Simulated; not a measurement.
Computed with an electronic-structure code on PBE0-D4/def2-TZVP structures; ΔE is electronic, products minus reactants. CCSD(T)/CBS is the MP2 limit (def2-TZVPP, def2-QZVPP) plus CCSD(T) − MP2 in def2-TZVPP, frozen cores. This one scheme is used for every species. Functionals use def2-TZVPP. B3LYP here is the variant with VWN-RPA as its local correlation; programs differ in this. For Ga outer-core shells are correlated without core-valence functions, which leaves a few kJ/mol of doubt a bond. Scalar relativity is left out up to krypton. One conformer a species, not always the lowest.

`[CH3][GaH][BH]N` + H₂ → `[BH2][GaH][CH3]` + NH₃  (hydrogenolysis of a B–N bond)

`[CH3][GaH][BH]N`:

Z-matrix (Å, degrees):
```
C
Ga 1 1.981
H 1 1.094 2 109.6
H 1 1.091 2 113.5 3 -121.6
H 1 1.094 2 109.8 3 116.6
B 2 2.092 1 124.5 3 123.9
H 2 1.588 1 113.7 3 -59.3
N 6 1.390 2 125.8 1 -92.0
H 6 1.205 2 118.8 1 87.7
H 8 1.006 6 124.6 2 -0.4
H 8 1.008 6 122.7 2 180.0
```

H₂:

```xyz
2

H     0.096    0.354   -0.066
H    -0.096   -0.354    0.066
```

`[BH2][GaH][CH3]`:

Cartesian coordinates in Å:
```
B 1.859 0.476 0.640
Ga 0.262 -0.630 -0.073
C -1.548 0.086 -0.414
H 2.090 0.588 1.811
H 2.623 1.045 -0.090
H 0.446 -2.170 -0.393
H -1.663 1.133 -0.136
H -1.781 -0.021 -1.478
H -2.286 -0.508 0.132
```

NH₃:

```xyz
4

N    -0.157   -0.058   -0.227
H     0.476    0.714   -0.396
H    -0.727    0.194    0.572
H     0.408   -0.851    0.050
```

CCSD(T)/CBS gives +117.1 kJ/mol.

Task: Another level gave +117.5 kJ/mol. Which?
A. HF/def2-TZVPP
B. B3LYP-D4/def2-TZVPP
C. CCSD(T)/def2-TZVPP
D. BHLYP/def2-TZVPP

Result: C. CCSD(T)/def2-TZVPP 117.5, B3LYP-D4 122.3, HF/def2-TZVPP 92.5, BHLYP 110.6 kJ/mol.

Largest T1 diagnostic among the species: 0.013.

At CCSD(T), def2-SVP lies +15.5 kJ/mol from the extrapolated value and def2-TZVPP +0.4 kJ/mol. Leaving LDA and LC-ωPBE aside and taking each functional with its dispersion term where it has one, the values, not all of them listed here, spread over 13.5 kJ/mol, from B97M-V to PBE-D4. LDA lies +15.5 kJ/mol from PBE without D4. From BLYP to BHLYP (50 % exact exchange), in def2-TZVPP and without D4, ΔE moves by −8.3 kJ/mol.

CCSD(T)/CBS has its own doubt, a few kJ/mol and more with outer-core shells, so smaller differences from it don't rank the levels.

Wall times of runs on species here (2 to 11 atoms): PBE0-D4/def2-TZVPP single point (4 runs), 0.05 to 2.2 s each; LC-wPBE/def2-TZVPP single point (3 runs), 0.75 to 2.2 s each; CCSD(T)/def2-SVP single point (4 runs), 0.1 to 4.4 s each; B97M-V/def2-TZVPP single point (4 runs), 0.15 to 6.5 s each; PBE0-D4/def2-TZVP relaxation (4 runs), 0.15 to 40 s each; PBE0-D4/def2-TZVP vibrational analysis (4 runs), 0.15 s to 1.7 min each. They ran on 2 to 4 threads of AMD EPYC 7R13 or Arm Neoverse V2 (where recorded). Some hosts were shared, and the program was a development build.
